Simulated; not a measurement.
`B[SiH](Cl)Br` + `CO[CH2][AlH2]` → `BO[CH2][AlH2]` + `C[SiH](Cl)Br`  (redistribution)

Computed with an electronic-structure code on PBE0-D4/def2-TZVP structures; ΔE is electronic, products minus reactants. CCSD(T)/CBS adds triple-zeta CCSD(T) − MP2 to the extrapolated MP2 energy (def2 sets, frozen cores). Functionals use def2-TZVPP. B3LYP here is the variant with VWN-RPA as its local correlation; programs differ in this. For Br outer-core shells are correlated without core-valence functions, which leaves a few kJ/mol of doubt a bond. Scalar relativity is left out up to krypton. Each species was taken in one conformer, which may not be the lowest. Close contacts that the SMILES don't draw, and that count in the energies: Br···B 2.50 Å in `B[SiH](Cl)Br`.

`B[SiH](Cl)Br`:

Z-matrix (Å, degrees):
```
B
Br 1 2.501
Si 1 1.948 2 60.5
H 1 1.192 2 102.9 3 -116.0
H 1 1.191 2 102.9 3 116.0
Cl 3 2.039 1 122.6 2 104.0
H 3 1.477 1 126.9 2 -98.1
```

`CO[CH2][AlH2]`:

Z-matrix (Å, degrees):
```
C
O 1 1.401
H 1 1.099 2 111.4
H 1 1.091 2 107.8 3 119.6
H 1 1.100 2 111.4 3 -120.8
C 2 1.411 1 112.8 3 60.4
Al 6 1.971 2 111.2 1 -180.0
H 6 1.106 2 110.7 1 -57.6
H 6 1.106 2 110.7 1 57.7
H 7 1.585 6 122.0 2 0.1
H 7 1.591 6 117.2 2 -179.9
```

`BO[CH2][AlH2]`:

```xyz
10

B     1.603   -0.107   -1.148
O     0.311   -0.403   -0.971
C    -0.263   -0.622    0.319
Al   -1.575    0.772    0.819
H     2.341   -0.028   -0.199
H     1.970    0.072   -2.273
H     0.530   -0.698    1.078
H    -0.751   -1.604    0.301
H    -1.703    2.099   -0.037
H    -2.463    0.519    2.112
```

`C[SiH](Cl)Br`:

Cartesian coordinates in Å:
```
C -0.907 -0.468 0.202
Si 0.629 0.490 -0.169
Cl 1.772 0.653 1.525
Br 1.802 -0.551 -1.735
H -1.521 -0.555 -0.697
H -0.656 -1.470 0.553
H -1.486 0.041 0.978
H 0.367 1.860 -0.658
```

(1) Is it downhill or uphill in electronic energy at CCSD(T)/CBS, and by how much? (Best estimate.)

(2) What do these levels give: LDA (SPW92), B3LYP-D4, CAM-B3LYP-D4, MP2/def2-SVP, SCS-MP2/def2-TZVPP, MP2/def2-QZVPP? (An estimate is asked.)

Largest T1 diagnostic among the species: 0.014.

Answers

(1) The calculation gave: Downhill: ΔE = -265.4 kJ/mol.

(2) Computed: LDA (SPW92) -240.3, B3LYP-D4 -261.8, CAM-B3LYP-D4 -270.0, MP2/def2-SVP -279.5, SCS-MP2/def2-TZVPP -270.6, MP2/def2-QZVPP -273.6 kJ/mol.

From BLYP to BHLYP (50 % exact exchange), in def2-TZVPP and without D4, ΔE moves by −17.7 kJ/mol. In def2-TZVPP, CCSD(T) changes the Hartree–Fock value by +22.1 kJ/mol (the triples alone add +3.9 kJ/mol) and MP2 changes it by +13.2 kJ/mol. Leaving LDA and LC-ωPBE aside and taking each functional with its dispersion term where it has one, the values, not all of them listed here, spread over 33.9 kJ/mol, from BHLYP-D4 to revPBE-D4.

Wall-clock times of runs on species here (7 to 11 atoms): revPBE-D4/def2-TZVPP single point (4 runs), 1.4 to 2.7 s each on 2 to 4 threads; LC-wPBE/def2-TZVPP single point (3 runs), 3.3 to 4.8 s each on 2 threads; CCSD(T)/def2-SVP single point (4 runs), 2.7 to 4.6 s each on 2 to 4 threads; B3LYP-D4/def2-TZVPP single point (4 runs), 3.5 to 6.5 s each on 2 to 4 threads; PBE0-D4/def2-TZVP relaxation (4 runs), 18 to 45 s each on 2 to 4 threads; PBE0-D4/def2-TZVP vibrational analysis (4 runs), 94 s to 3.2 min each on 2 to 4 threads. They ran on various Arm Neoverse and Intel Xeon processors. The hosts were shared, and the program was a development build.
